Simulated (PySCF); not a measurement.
**Electric field gradients of SMILES CC(=O)[SiH2][SeH], C2H6OSeSi**

Numbering as in the mapped SMILES `[CH3:1][C:2](=[O:3])[SiH2:4][SeH:5]`. Hydrogens are named by the atom that carries them.

Calculated values (PySCF 2.14 with density-fitted X2C routines): field gradients with picture change, PBE0/pcJ-1 (dyall-v2z on Se, pcJ-1 with s functions decontracted on Si), two-component X2C with spin–orbit coupling (screened-nuclear two-electron part), gas phase, Gaussian nuclear model, PBE0-D3(BJ)/def2-SVP geometry.

Quadrupole moments (barn): 17O -0.02558.

Question: Give Vzz, the asymmetry η and eQq/h.

Answer: 
```
nucleus  atoms  Vzz (au)     η  eQq/h (MHz)
    17O     O3    -1.879  0.56        11.30
```

Question: What do the heavy atoms' gradients become without picture change, and without relativity?

Answer: 
```tsv
atoms	with picture change	without	non-relativistic
Se5	-4.821	-4.973	-4.513
```

Vzz in au. Without picture change the untransformed operator acts on decoupled orbitals, whose amplitude near the nucleus is too large.

Of two timed runs behind this (inputs of 11 atoms), the shorter took 69 s of wall time and the longer 3.5 min, on one thread of Arm Neoverse V1. The hosts were shared with other jobs, which can slow a run.
